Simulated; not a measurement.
The numbers below are computed, except where a source is named.
All-electron atom: Am LXXIII in [Ar] 3d5.

Level of theory: scalar-relativistic Kohn-Sham, exchange-only LDA, spin-polarised, spherical densities, point nucleus; open shells are filled with parallel spins first (spin-orbit coupling, left out, can overturn this in heavy ions) (a radial shooting solver on a logarithmic mesh with Libxc functionals).

Energy parts (eV):
| part | energy |
|---|---|
| total | -671810.44 |
| kinetic | 828611.25 |
| electron-nucleus | -1570415.89 |
| Hartree | 77376.74 |
| exchange | -7382.54 |

Orbitals (lengths in bohr, moments of r in powers of bohr):
[
 {"orbital": "1s up", "occ.": "1", "eigenvalue (eV)": "-131185.5", "<r^2>": "0.0002382", "<1/r>": "130.6", "<r^4>": "1.641e-07"},
 {"orbital": "1s down", "occ.": "1", "eigenvalue (eV)": "-131184.4", "<r^2>": "0.0002382", "<1/r>": "130.6", "<r^4>": "1.640e-07"},
 {"orbital": "2s up", "occ.": "1", "eigenvalue (eV)": "-29268.83", "<r^2>": "0.003515", "<1/r>": "30.90", "<r^4>": "0.00002165"},
 {"orbital": "2s down", "occ.": "1", "eigenvalue (eV)": "-29236.48", "<r^2>": "0.003510", "<1/r>": "30.93", "<r^4>": "0.00002159"},
 {"orbital": "2p up", "occ.": "3", "eigenvalue (eV)": "-25011.98", "<r^2>": "0.003190", "<1/r>": "25.28", "<r^4>": "0.00002023"},
 {"orbital": "2p down", "occ.": "3", "eigenvalue (eV)": "-24983.36", "<r^2>": "0.003184", "<1/r>": "25.30", "<r^4>": "0.00002015"},
 {"orbital": "3s up", "occ.": "1", "eigenvalue (eV)": "-11058.25", "<r^2>": "0.02104", "<1/r>": "11.84", "<r^4>": "0.0006569"},
 {"orbital": "3s down", "occ.": "1", "eigenvalue (eV)": "-11017.28", "<r^2>": "0.02110", "<1/r>": "11.82", "<r^4>": "0.0006607"},
 {"orbital": "3p up", "occ.": "3", "eigenvalue (eV)": "-9855.178", "<r^2>": "0.02228", "<1/r>": "10.28", "<r^4>": "0.0007595"},
 {"orbital": "3p down", "occ.": "3", "eigenvalue (eV)": "-9815.747", "<r^2>": "0.02236", "<1/r>": "10.25", "<r^4>": "0.0007649"},
 {"orbital": "3d up", "occ.": "5", "eigenvalue (eV)": "-8989.006", "<r^2>": "0.01796", "<1/r>": "9.501", "<r^4>": "0.0005387"},
 {"orbital": "3d down", "occ.": "0", "eigenvalue (eV)": "-8940.739", "<r^2>": "0.01805", "<1/r>": "9.485", "<r^4>": "0.0005445"}
]

The highest occupied level is 3d up at -8989.0 eV. Spin moment in Bohr magnetons: 5.

The run behind this took 0.14 s (wall time) on one thread (processor not recorded).
